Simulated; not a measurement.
Calculated with an electronic-structure code (gas phase, PBE0-D4/def2-TZVP geometries, no zero-point term in ΔE). CCSD(T)/CBS is the MP2 limit (def2-TZVPP, def2-QZVPP) plus CCSD(T) − MP2 in def2-TZVPP, frozen cores. Functionals use def2-TZVPP. For Ga outer-core shells are correlated without core-valence functions, which leaves a few kJ/mol of doubt a bond. Scalar relativity is left out up to krypton. Each species was taken in one conformer, which may not be the lowest.

Reaction (substitution at a C–Si bond): `C[SiH2][GaH][NH2]` + `C[CH2][Al]([OH])[OH]` → `C[CH2][Al]([OH])[O]C` + `[NH2][GaH][SiH3]`

```json
{"level": "LDA (SPW92)", "ΔE (kJ/mol)": "91.8"}
{"level": "BLYP", "ΔE (kJ/mol)": "87.0"}
{"level": "CCSD(T)/def2-SVP", "ΔE (kJ/mol)": "71.2"}
{"level": "CCSD/CBS(def2)", "ΔE (kJ/mol)": "97.7"}
```

**Question.** What does CCSD(T)/CBS give? (An estimate is asked.)

**Answer.** Computed: +99.1 kJ/mol. The listed levels differ from it by -7.3, -12.1, -27.9, -1.4 kJ/mol.

Largest T1 diagnostic among the species: 0.015.

Leaving LDA and LC-ωPBE aside and taking each functional with its dispersion term where it has one, the values, not all of them listed here, spread over 10.7 kJ/mol, from CAM-B3LYP-D4 to PBE-QIDH. At CCSD(T), def2-SVP lies −27.9 kJ/mol from the extrapolated value and def2-TZVPP −4.5 kJ/mol.

CCSD(T)/CBS has its own doubt, a few kJ/mol and more with outer-core shells, so smaller differences from it don't rank the levels.

Wall times of runs on species here (9 to 15 atoms): LC-wPBE/def2-TZVPP single point (4 runs), 2.8 to 4.5 s each on 2 to 4 threads, plus one NVIDIA H100 GPU for one of the runs; PBE0-D4/def2-TZVP vibrational analysis (4 runs), 1.8 to 3.1 min each on 2 to 4 threads, plus one NVIDIA H100 GPU for one of the runs. They ran on various AMD EPYC and Arm Neoverse processors. The hosts and some GPUs were shared, and the program was a development build.
